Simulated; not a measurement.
Species: Ca3+. Configuration: [Ne] 3s2 3p5.

Calculated with a radial shooting solver on a logarithmic mesh with Libxc functionals: scalar-relativistic Kohn-Sham, TASK exchange with Perdew-Wang LDA correlation, spin-unpolarised, spherical densities, finite nucleus; meta-GGA in the generalised Kohn-Sham scheme; Fermi nuclear charge, rms radius 3.4776 fm.

Energy parts (hartree):
| part | energy |
|---|---|
| total | -677.71307 |
| kinetic | 682.00820 |
| electron-nucleus | -1588.16978 |
| Hartree | 263.41244 |
| exchange-correlation | -34.96393 |

Orbitals (lengths in bohr, moments of r in powers of bohr; r(90%) holds 90 % of the orbital's charge):
| orbital | occ. | eigenvalue (hartree) | <r^4> | r(90%) | <r^2> |
|---|---|---|---|---|---|
| 1s | 2 | -147.2168 | 0.0001647 | 0.138 | 0.007982 |
| 2s | 2 | -16.84030 | 0.04379 | 0.566 | 0.1568 |
| 2p | 6 | -13.85378 | 0.03664 | 0.539 | 0.1323 |
| 3s | 2 | -3.00173 | 3.396 | 1.68 | 1.467 |
| 3p | 5 | -2.23665 | 4.689 | 1.83 | 1.686 |

The highest occupied level is 3p at -60.862 eV. Summed over all electrons, <r^2> = 12.49 bohr^2, which gives a Langevin (diamagnetic) susceptibility term of -9.89 x 10^-6 cm^3/mol. For comparison, the ionisation energy in NIST's Atomic Spectra Database is 67.273 eV (semi-empirical). In exact Kohn-Sham theory the highest level is minus the ionisation energy, but local and semilocal functionals leave it too shallow, through self-interaction and a potential that decays too fast; potentials with the right tail come closer. The density falls to 0.001 e/bohr^3 at r = 2.79 bohr.

Beside tabulated values, note that spin-unpolarised runs miss the spin-polarisation part of the exchange energy of open shells.

Empty levels of this run are not shown, since the potential may be unsettled where no density lies.

Run time: the calculation behind this took 0.08 s on one thread (processor not recorded).
